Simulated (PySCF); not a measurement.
Two-component Hartree-Fock for Md⁶⁶⁺ (mendelevium, charge +66)

Start: [Ar] 3d10 4s2 4p5; 4p1/2 filled at m_j = +1/2; 4p3/2 filled at m_j = -3/2, -1/2, +1/2, +3/2. Calculated with PySCF 2.14 in an even-tempered Gaussian basis (15 s from 13 bohr⁻², ratio 2.8; 14 p from 17 bohr⁻², ratio 2.8; 9 d from 29 bohr⁻², ratio 2.8; 4 f from 71 bohr⁻², ratio 3): generalised Hartree-Fock with the X2C-1e Hamiltonian and a Gaussian nucleus; one run each with spin-orbit coupling (SO) screened by Boettger's factors, then bare. This is a chosen level, not necessarily the ground level.

```tsv
spinor shell	electrons	ε, screened SO (eV)	ε, bare SO (eV)	weight of nominal j (bare SO)	rms radius, bare SO (bohr)
1s1/2	2	-150625.4	-150618.1	1.000	0.0131
2s1/2	2	-32766.9	-32764.6	1.000	0.0533
2p1/2	2	-31828.6	-31963.9	1.000	0.0440
2p3/2	4	-25666.8	-25638.2	1.000	0.0550
3s1/2	2	-11508.8	-11508.1	1.000	0.135
3p1/2	2	-11093.6	-11125.8	1.000	0.127
3p3/2	4	-9570.6	-9563.4	1.000	0.147
3d3/2	4	-8963.2	-8983.9	1.000	0.126
3d5/2	6	-8669.3	-8656.9	1.000	0.132
4s1/2	2	-5481.5	-5481.3	1.000	0.283
4p1/2	1	-5314.0	-5324.8	1.000	0.272
4p3/2	4	-4797.3	-4794.8	1.000	0.296
```

```tsv
quantity	screened SO	bare SO
E (hartree)	-31927.33475	-31935.43690
M_J	1/2	1/2
⟨J²⟩	0.750	0.750
⟨L²⟩	2.269	2.285
⟨S²⟩	1.018	1.034
```

Each row is a mean over spinors that exchange with the open shell spreads, by up to 12.056 eV (3p1/2).

Breit and QED terms are absent; they matter most for the inner s and p1/2 levels.

Densities and radii are taken from the X2C orbitals without a picture-change correction, which distorts them close to the nucleus.
